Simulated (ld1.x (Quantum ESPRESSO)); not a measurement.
# Varying the TM potential for radium (Ra)

Base potential:

| Quantity | Value |
| --- | --- |
| Element | radium |
| Generator | ld1.x (Quantum ESPRESSO) 7.5 |
| Type | norm-conserving Troullier–Martins (Kleinman–Bylander form) |
| Functional | PBE |
| Relativity | fully relativistic |
| Frozen core | [Rn] |
| Valence charge | 2 |
| Reference configuration | 6d0 7s1 7p0 (charge +1) |
| Partial waves | 7s (bound): rc 2.85 bohr; 7p (bound, empty): rc 4.05 bohr; 6d (bound, empty): rc 4.10 bohr; 5f channel at 0.15 Ry: rc 3.65 bohr |
| Local potential | all-electron potential smoothed inside 2.70 bohr (lloc = -2) |
| Core correction | a·sin(br)/r model core inside 2.20 bohr |

Open shells are filled in proportion to 2j + 1 (rel_dist='average').

Cutoffs, loose and tight: the cutoffs (Ry, on a coarse ladder) from which the occupation-weighted sum of valence levels, in a spherical-Bessel basis at the reference potential, stays within 10 and 1 mRy of its value at 400 Ry. They do not see the model core or the augmentation charge, which bear on the density cutoff. Test errors are all-electron minus pseudo excitation energies from the reference, over the configurations 6d0 7s2 7p0; 6d0 7s1.5 7p0; 6d0 7s1 7p1; 6d0 7s0 7p1; 6d0 7s0 7p2; 6d1 7s0 7p0; 6d1 7s1 7p0. A dash means not determined; rows that change the core or the reference have their own tests. The largest error is taken over the tests solved by every variant that gives reliable tests at all: 6d0 7s0 7p1; 6d0 7s1 7p1; 6d1 7s0 7p0.

A true bound ghost makes a file unfit for plane-wave use even where its test errors are small: the radial tests pick states by their node count and pass the ghost by. Where a test does run into it, the solver fails or the error is huge.

```csv
change,outcome,"cutoff, loose","cutoff, tight",bound ghosts,largest test error (meV)
base,generated,8 Ry,25 Ry,"s, p3/2, f5/2, f7/2, p1/2",-976
wave 7s (bound): rc 2.85 bohr becomes 7s (bound): rc 1.84 bohr,failed: run_pseudo: Errors in PS-KS equation,–,–,–,–
wave 7s (bound): rc 2.85 bohr becomes 7s (bound): rc 2.24 bohr,failed: run_pseudo: Errors in PS-KS equation,–,–,–,–
wave 7s (bound): rc 2.85 bohr becomes 7s (bound): rc 2.86 bohr,generated,8 Ry,25 Ry,"s, p3/2, f5/2, f7/2, p1/2",-976
wave 7s (bound): rc 2.85 bohr becomes 7s (bound): rc 3.88 bohr,generated,6 Ry,6 Ry,"s, p3/2, f5/2, f7/2, p1/2",-975
wave 7s (bound): rc 2.85 bohr becomes 7s (bound): rc 4.24 bohr,generated,6 Ry,6 Ry,"s, p3/2, f5/2, f7/2, p1/2",-975
```

Task: What comes out with this change to the base: wave 7s (bound): rc 2.85 bohr becomes 7s (bound): rc 2.66 bohr?

Result: outcome: generated; cutoff, loose: 25 Ry; cutoff, tight: 35 Ry; bound ghosts: s, p3/2, f5/2, f7/2, p1/2; largest test error (meV): -976.

Task: What comes out with this change to the base: wave 7s (bound): rc 2.85 bohr becomes 7s (bound): rc 3.52 bohr?

Result: outcome: generated; cutoff, loose: 6 Ry; cutoff, tight: 8 Ry; bound ghosts: s, p3/2, f5/2, f7/2, p1/2; largest test error (meV): -975.

Task: What comes out with this change to the base: wave 7s (bound): rc 2.85 bohr becomes 7s (bound): rc 3.14 bohr?

Result: outcome: generated; cutoff, loose: 6 Ry; cutoff, tight: 12 Ry; bound ghosts: s, p3/2, f5/2, f7/2, p1/2; largest test error (meV): -975.

Reading the sweep of the s radius (base included, trends over the rows without a ghost): Bound ghosts are found at 2.66, 2.85, 2.86, 3.14, 3.52, 3.88, 4.24 bohr. Every judged row has one, so this setting neither creates nor removes them. The generation fails at 1.84, 2.24 bohr.

Run times: 9 timed runs behind this (2 unconverged or failed) lasted 0.71 to 4 s of wall time each (median 3.1 s), on one thread (processor not recorded).
